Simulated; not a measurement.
# Reading a saddle point

A first-order saddle point of SnSiH$_{8}$O, singlet, PBE0-D4/def2-TZVP, with one imaginary mode of 890i cm⁻¹:

```xyz
11
angstrom
Sn -0.7429 -1.3321 -0.2226
Si 0.1407 1.7145 0.0049
H -0.6117 -3.0179 0.0580
H -1.7763 -0.6597 0.9478
H -1.0801 -1.0098 -1.8498
H 1.1232 0.0251 0.1242
O 1.3622 -1.0922 0.0675
H -0.1269 2.2574 1.3757
H 1.1011 2.6654 -0.6394
H -1.1501 1.9066 -0.7370
H 1.7608 -1.4575 0.8707
```

Program: an electronic-structure code. Basis: def2-TZVPP and def2-QZVPP. Cores are frozen in the correlated methods. Filled d shells of the heavier atoms are correlated. Core potentials replace the inner electrons of the atoms past krypton. The def2 sets are not built for correlating such inner shells, so the correlated values are less sure here. Extrapolation: Hartree–Fock as exp(−7.88 √X), correlation as X^−2.97.

Which contacts change along the imaginary mode, and what lies on either side? (A judgement: the text doesn't fix the answer.)

By the calculation: The step is SnSiH₆ ([SiH3][SnH3]) + H₂O → SnH₄O ([OH][SnH3]) + SiH₄, with the molecules in contact on both sides. Shortening one way: Sn1–O7, Si2–H6; lengthening the same way: Sn1–Si2, H6–O7.
```json
{"pair": "Sn1–O7", "one side (Å)": "3.20", "saddle (Å)": "2.14", "other side (Å)": "1.97"}
{"pair": "Si2–H6", "one side (Å)": "3.47", "saddle (Å)": "1.96", "other side (Å)": "1.48"}
{"pair": "Sn1–Si2", "one side (Å)": "2.56", "saddle (Å)": "3.18", "other side (Å)": "4.14"}
{"pair": "H6–O7", "one side (Å)": "0.96", "saddle (Å)": "1.14", "other side (Å)": "3.11"}
```

Which side is lower, and how far does the saddle lie above each? (To be estimated.)

The calculation gives: The side with Sn1–Si2, H6–O7 short is lower by 21.7 kJ/mol; the saddle lies 191.1 kJ/mol above it and 169.4 kJ/mol above the other (CCSD(T) at an estimated basis limit (MP2 extrapolated from triple and quadruple zeta, plus CCSD(T) − MP2 in triple zeta); electronic energies).

The T1 diagnostic stays at or below 0.015.

Labels in which every atom is bracketed show which atoms are joined, not bond orders.

For scale, one of the runs: CCSD(T)/def2-TZVPP, 235 basis functions, launched by `dft run in.yaml --threads 4 --pin off --events-out ev --progress --plain --max-ram 9574MiB`. Hardware: 4 CPU threads of an Arm Neoverse V1, shared host. Wall time 2.3 min; peak host memory 4.5 GiB.
